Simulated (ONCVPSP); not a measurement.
Np: one change to an ONCV potential, before and after

ONCVPSP 4.0.1 input, shortened (lines: element, Z, core and valence counts, functional; n l f; lmax; l rc ep ncon nbas qcut; lloc lpopt rc5 dvloc0; l nproj debl; icmod fcfact rcfact), PBEsol, scalar-relativistic:

```
  Np 93.00   13    5  -116133      upf
    1    0    2.00
    2    0    2.00
    2    1    6.00
    3    0    2.00
    3    1    6.00
    3    2   10.00
    4    0    2.00
    4    1    6.00
    4    2   10.00
    4    3   14.00
    5    0    2.00
    5    1    6.00
    5    2   10.00
    5    3    4.00
    6    0    2.00
    6    1    6.00
    6    2    1.00
    7    0    1.00
    3
    0    2.35    0.00    4    7    4.40
    1    2.35    0.00    4    8    4.60
    2    3.20    0.00    4    8    6.00
    3    1.55    0.00    4    8   11.90
    4    5    1.35    3.00
    0    3    1.50
    1    2    2.20
    2    2    2.90
    3    1    0.50
    2    0.45    0.70
```

All-electron outer shells of the reference configuration (PBEsol, scalar-relativistic, ld1.x):

| shell | level (eV) | outermost node (bohr) | outermost maximum (bohr) |
| --- | --- | --- | --- |
| 5d | -110.78 | 0.42 | 0.78 |
| 6s | -56.21 | 0.76 | 1.32 |
| 6p | -30.20 | 0.87 | 1.58 |
| 5f | -10.45 | 0.43 | 1.02 |
| 7s | -9.48 | 1.70 | 3.25 |
| 6d | -7.93 | 1.05 | 2.29 |

Change: local potential polynomial inside 1.35 bohr (lpopt 5, dvloc0 4.5 Ha).

Cutoffs: the cutoffs (Ha) at which the residual kinetic energy of the hardest occupied pseudo-wave falls to 1 and 0.1 mHa per electron; they do not see the model core or the augmentation charge, which bear on the density cutoff. Errors are all-electron minus pseudo energies relative to the spin-unpolarised reference configuration.

Task: Predict the effect on cutoff, ghosts and configuration errors.

Result: The potential gets neither clearly harder nor softer (50 Ha and 56 Ha → 50 Ha and 56 Ha); the errors of the 4 common tests hardly move; the range in which the s phases agree widens (upper end 2.5 → 3.5); neither file shows a bound ghost.

| quantity | base | changed |
| --- | --- | --- |
| cutoff, loose | 50 Ha | 50 Ha |
| cutoff, tight | 56 Ha | 56 Ha |
| bound ghosts | none | none |
| GHOST(+) flags under 300 eV | s at 68.6 eV, p at 82.6 eV | s at 97.2 eV |
| error for 5f4 6s2 6p6 6d1 7s2, meV [ΔE -6.86 eV] | +3.3 | +3.3 |
| error for 5f4 6s2 6p6 6d1 7s0, meV [ΔE 12.24 eV] | -7.3 | -7.3 |
| error for 5f4 6s2 6p6 6d0 7s0, meV [ΔE 30.55 eV] | -19 | -19 |
| error for 5f4 6s2 6p6 6d1.5 7s1.5, meV [ΔE -5.81 eV] | +2.4 | +2.4 |
| s: phases at 2.39 bohr within 0.05 rad from the reference energy up to (Ha; the scan ends near 5) | 2.5 | 3.5 |
| p: phases at 2.39 bohr within 0.05 rad from the reference energy up to (Ha; the scan ends near 5) | 2.8 | 3.3 |
| d: phases at 3.24 bohr within 0.05 rad from the reference energy up to (Ha; the scan ends near 5) | 3.8 | 3.8 |
| f: phases at 1.57 bohr within 0.05 rad from the reference energy up to (Ha; the scan ends near 5) | 2.6 | 2.6 |
| rms error of d²Exc/dni dnj with the model core, mHa | 1.15 | 1.15 |

The phases are scanned on a grid, which can step over a narrow ghost, so a range of agreement may be shorter than given.

Run times: of two timed runs behind this, the shorter took 6.6 s of wall time and the longer 6.7 s, on one thread (processor not recorded).
